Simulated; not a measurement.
Harmonic frequencies (cm⁻¹) at PBE0-D4/def2-TZVP from the program: 125, 250, 352, 477, 497, 614, 825, 1765, 3876.

Each molecule was computed in one conformer, which needn't be the lowest.

Problem. Which molecule is it?
A. `O[SiH]F`•
B. `Br[CH]Br`•
C. `[F][Sn]([Cl])[Br]`•
D. `[OH][SnH][Cl]`•

Solution. D.

Wall times of runs on species here: PBE0-D4/def2-TZVP vibrational analysis (4 runs), 32 to 92 s each. They ran on 2 to 4 threads of Arm Neoverse V1 (where recorded). Some shared hosts; development build.
